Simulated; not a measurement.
Results of a calculation; reference values are marked as such.
The mean radii <r> (bohr) of the occupied orbitals of an atom or ion are listed with their occupations. Code: a radial shooting solver on a logarithmic mesh with Libxc functionals. Model: scalar-relativistic Kohn-Sham, r2SCAN, spin-unpolarised, spherical densities, finite nucleus; meta-GGA in the generalised Kohn-Sham scheme; Fermi nuclear charge, rms radius of each element as measured or else 0.836 A^(1/3) + 0.57 fm.

| orbital | occ. | <r> |
|---|---|---|
| 1s | 2 | 0.01051 |
| 2s | 2 | 0.04407 |
| 2p | 6 | 0.04358 |
| 3s | 2 | 0.1146 |
| 3p | 6 | 0.1231 |
| 3d | 10 | 0.1133 |
| 4s | 2 | 0.2448 |
| 4p | 6 | 0.2716 |
| 4d | 10 | 0.2806 |
| 4f | 14 | 0.2679 |
| 5s | 2 | 0.4892 |
| 5p | 6 | 0.5610 |
| 5d | 10 | 0.6371 |
| 6s | 2 | 1.026 |
| 6p | 6 | 1.284 |
| 5f | 14 | 0.7990 |
| 7s | 2 | 2.613 |
| 6d | 4 | 1.912 |
| 7p | 2 | 3.936 |

Name the element and its charge.

Answer. Z = 108, hassium, charge 0: Hs in [Rn] 5f14 6d4 7s2 7p2. The 1s radius gives Z: for a bare nucleus <r> = (2 gamma + 1)/(2Z) with gamma = sqrt(1 - (Z/c)^2), 0.01033 bohr for Z = 108, and screening makes it slightly larger (0.01051 here). The occupations add up to 108, and the charge is Z minus that.

The calculation behind this needed 0.23 s on one thread (processor not recorded).
